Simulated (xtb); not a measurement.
Species: C₃HF, SMILES `C#C[C]F` (charge 0, multiplicity 3).

Q: Give a relaxed geometry from GFN2-xTB (xtb 6.7.1).

A: Several could match; the one computed here: the end point of this relaxation (other conformers can exist; outside a Z-matrix the atoms follow the SMILES, hydrogens last).
Z-matrix (Å, degrees):
```
C
C 1 1.2557
C 1 1.2772 2 164.40
F 3 1.3013 1 148.24 2 -173.69
H 2 1.0477 1 167.18 3 -160.13
```
